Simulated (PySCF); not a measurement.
Cl4Hf, triplet, geometry from GFN2-xTB (such geometries of metal compounds can be far from the true shape) (the triplet is an excited state, and this geometry is square planar: in its ground state HfCl4 is a tetrahedral closed-shell singlet) (core potentials on Hf).

PySCF was given this input:
```python
from pyscf import gto, scf, dft

mol = gto.Mole()
mol.atom = '''
    Hf   -0.000000    0.000000   -0.000000
    Cl    2.048759    0.843790   -0.624674
    Cl    0.974361   -0.754255    1.944565
    Cl   -0.974361    0.754255   -1.944565
    Cl   -2.048759   -0.843790    0.624674
'''
mol.basis = 'def2-svp'
mol.ecp = {'Hf': 'def2-svp'}
mol.charge = 0
mol.spin = 2
mol.verbose = 5
mol.build()

mf = dft.UKS(mol)
mf.xc = 'camb3lyp'
mf = mf.density_fit(auxbasis='def2-universal-jkfit')
mf.kernel()
```

Problem. What is the computed Mulliken (on the basis functions themselves) charges in atom order (DF-CAMB3LYP/def2-SVP (PySCF))?

Solution. Hf1 0.59, Cl2 -0.15, Cl3 -0.15, Cl4 -0.15, Cl5 -0.15

Problem. Predict the number of basis functions from DF-CAMB3LYP/def2-SVP.

Solution. 104

These values belong to the state on which the SCF converged, which isn't shown to be the lowest.

Problem. Roughly what does it cost on one core?

Solution. very roughly 14 core-seconds.
